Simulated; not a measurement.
## Nudged elastic band run: B$_{9}$PtN$_{9}$

input.yaml

```yaml
crystal:
  lattice:
    - [7.53, 0.0, 0.0]
    - [-3.765, 6.521171, 0.0]
    - [0.0, 0.0, 12.0]
  atoms:
    - { symbol: B, position: [-0.00424494, -0.00856902, 0.08022455] }
    - { symbol: "N", position: [0.21793711, 0.10249423, 0.08111688] }
    - { symbol: B, position: [-0.00169303, 0.32205061, 0.09087831] }
    - { symbol: "N", position: [0.21915717, 0.4362077, 0.08097383] }
    - { symbol: B, position: [-0.00163594, 0.66334482, 0.09037129] }
    - { symbol: "N", position: [0.21913273, 0.77002756, 0.08063693] }
    - { symbol: B, position: [0.32904965, -0.00857384, 0.0801925] }
    - { symbol: "N", position: [0.55039206, 0.10122187, 0.08037444] }
    - { symbol: B, position: [0.32904072, 0.32471151, 0.08050743] }
    - { symbol: "N", position: [0.55043629, 0.43620286, 0.08094865] }
    - { symbol: B, position: [0.32940985, 0.65819152, 0.07928516] }
    - { symbol: "N", position: [0.55124718, 0.76910401, 0.07659897] }
    - { symbol: B, position: [0.66217958, -0.00903305, 0.07896431] }
    - { symbol: "N", position: [0.88420646, 0.10121409, 0.08042826] }
    - { symbol: B, position: [0.65710552, 0.32204068, 0.09076209] }
    - { symbol: "N", position: [0.88461996, 0.43589503, 0.08885383] }
    - { symbol: B, position: [0.66217084, 0.65819546, 0.07928992] }
    - { symbol: "N", position: [0.88427893, 0.77002836, 0.08066786] }
    - { symbol: Pt, position: [0.88356596, 0.43305519, 0.25642419] }
basis:
  ecutwfc: 420.0
kpoints:
  mp_grid: { grid: [2, 2, 1] }
hamiltonian:
  xc: pbe
scf:
  occupations: { method: fermi_dirac, width: 0.02 }
  lower_state_search: "off"
neb:
  images: 5
  f_tol: 0.05
  initial_path: linear
  max_iterations: 41
  final_atoms:
    - { symbol: B, position: [-0.00448709, -0.00903305, 0.07896431] }
    - { symbol: "N", position: [0.21753979, 0.10121409, 0.08042826] }
    - { symbol: B, position: [-0.00956115, 0.32204068, 0.09076209] }
    - { symbol: "N", position: [0.21795329, 0.43589503, 0.08885383] }
    - { symbol: B, position: [-0.00449583, 0.65819546, 0.07928992] }
    - { symbol: "N", position: [0.21761226, 0.77002836, 0.08066786] }
    - { symbol: B, position: [0.32908839, -0.00856902, 0.08022455] }
    - { symbol: "N", position: [0.55127044, 0.10249423, 0.08111688] }
    - { symbol: B, position: [0.3316403, 0.32205061, 0.09087831] }
    - { symbol: "N", position: [0.5524905, 0.4362077, 0.08097383] }
    - { symbol: B, position: [0.33169739, 0.66334482, 0.09037129] }
    - { symbol: "N", position: [0.55246606, 0.77002756, 0.08063693] }
    - { symbol: B, position: [0.66238298, -0.00857384, 0.0801925] }
    - { symbol: "N", position: [0.88372539, 0.10122187, 0.08037444] }
    - { symbol: B, position: [0.66237405, 0.32471151, 0.08050743] }
    - { symbol: "N", position: [0.88376962, 0.43620286, 0.08094865] }
    - { symbol: B, position: [0.66274318, 0.65819152, 0.07928516] }
    - { symbol: "N", position: [0.88458051, 0.76910401, 0.07659897] }
    - { symbol: Pt, position: [1.21689929, 0.43305519, 0.25642419] }
  order_check: true
```

Run as:

```bash
$ dft run input.yaml --threads 1 --pin off --max-ram 3072MiB --backend cpu --events-out ev --progress --plain --runs-dir out
```

Output, in part (warnings, iteration lines):

```
NEB end point (image 0): max|allowed force component| = 1.218e-2 eV/Å (the criterion of neb.relax_end_points is 1.000e-2)
NEB end point (image 6): max|allowed force component| = 1.218e-2 eV/Å (the criterion of neb.relax_end_points is 1.000e-2)
NEB iter   1: max|band force component| = 8.340e-1 eV/Å  barrier→ = 0.8293 eV  barrier← = 0.8293 eV  Δτ_max = 0.0709 Å  (59 SCF iters)
NEB iter   2: max|band force component| = 4.527e-1 eV/Å  barrier→ = 0.7782 eV  barrier← = 0.7782 eV  CI = image 3  Δτ_max = 0.0738 Å  (40 SCF iters)
NEB iter   3: max|band force component| = 1.688e-1 eV/Å  barrier→ = 0.7683 eV  barrier← = 0.7683 eV  CI = image 3  Δτ_max = 0.0097 Å  (38 SCF iters)
NEB iter   4: max|band force component| = 3.044e-2 eV/Å  barrier→ = 0.7677 eV  barrier← = 0.7677 eV  CI = image 3  Δτ_max = 0.0000 Å  (323 SCF iters)
```

The forces met the threshold. By the program's own check the climbing image is a first-order saddle point (lowest curvatures found: -5.34 and 0.70 eV/Å²). Limits of this set-up: slab without dipole correction.

Final band (atoms are numbered from 1 in the order of the input):

| image | path coordinate (Å) | energy (eV) | B5–Pt19 (Å) | B15–Pt19 (Å) | N16–Pt19 (Å) |
| --- | --- | --- | --- | --- | --- |
| 0 | 0.00 | 0.00 | 2.50 | 2.48 | 2.01 |
| 1 | 0.43 | 0.07 | 2.56 | 2.76 | 2.03 |
| 2 | 0.87 | 0.39 | 2.68 | 3.05 | 2.13 |
| 3 | 1.30 | 0.77 | 2.86 | 3.37 | 2.42 |
| 4 | 1.73 | 0.39 | 3.09 | 3.69 | 2.75 |
| 5 | 2.17 | 0.07 | 3.36 | 4.05 | 3.04 |
| 6 | 2.60 | 0.00 | 3.61 | 4.37 | 3.28 |

Time of the run: 6.6 min on 1 thread of Arm Neoverse V2, on a shared host, peak memory 1.1 GiB.
